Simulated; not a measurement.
Results of a calculation; reference values are marked as such.
The plutonium ion Pu3+, configuration [Xe] 4f14 5d10 5f5 6s1 6p6 6d1 (not the ground configuration). Code: a radial shooting solver on a logarithmic mesh with Libxc functionals. Model: scalar-relativistic Kohn-Sham, r2SCAN, spin-polarised, spherical densities, finite nucleus; open shells are filled with parallel spins first (spin-orbit coupling, left out, can overturn this in heavy ions); meta-GGA in the generalised Kohn-Sham scheme; Fermi nuclear charge, rms radius 5.8948 fm.

Local quantities along the radius. ELF = 1/(1 + alpha^2) is the electron localisation function; alpha = (tau - tau_W)/tau_unif compares the Pauli kinetic energy density with that of the uniform gas (summed over spins); 4 pi r^2 rho is in e/bohr. tau is taken from the large components.

r (bohr),ELF,alpha,4 pi r^2 rho
0.0009804,1.000,0.02057,24.07
0.001329,0.999,0.02414,35.13
0.001801,0.999,0.02961,50.02
0.002441,0.999,0.03845,68.91
0.003308,0.997,0.05373,90.84
0.004483,0.993,0.08244,113.0
0.006027,0.981,0.1398,129.9
0.008168,0.931,0.2730,136.8
0.01107,0.744,0.5872,131.1
0.015,0.429,1.154,121.0
0.02033,0.346,1.375,125.0
0.02756,0.559,0.8890,153.9
0.03735,0.740,0.5926,183.7
0.05062,0.640,0.7498,175.0
0.0686,0.361,1.330,148.0
0.09297,0.516,0.9678,164.4
0.126,0.704,0.6486,175.9
0.1708,0.398,1.230,124.8
0.2314,0.449,1.108,117.9
0.3136,0.718,0.6262,125.5
0.4251,0.437,1.135,69.23
0.5761,0.412,1.194,43.26
0.7745,0.655,0.7265,36.12
1.05,0.412,1.193,19.53
1.423,0.468,1.066,11.33
1.928,0.556,0.8928,5.920
2.613,0.256,1.705,1.687
3.541,0.034,5.359,0.2480
4.799,0.002,20.55,0.01966
6.505,0.000,151.4,0.0006009

On this mesh the ELF has minima near r = 0.017, 0.069, 0.20, 0.49, 1.2 bohr, which separate the shells, and maxima near 0.037 (0.74), 0.13 (0.70), 0.31 (0.72), 0.77 (0.65), 1.7 (0.56).

Self-consistent cycle (total energy in hartree, residual of the potential): 1: -29521.67621, 2e+01; 2: -29543.74429, 1e+01; 3: -29549.22500, 1e+00; 4: -29549.38871, 7e-01; 5: -29549.44305, 2e-01; 6: -29549.48429, 5e-02; 7: -29549.48599, 4e-03; 8: -29549.48596, 1e-03; 9: -29549.48597, 9e-05; 10: -29549.48597, 5e-05; 11: -29549.48597, 4e-06.

The calculation behind this took 0.34 s (wall time) on one thread of Intel Xeon Platinum 8375C. The host was shared with other jobs, which can slow a run.
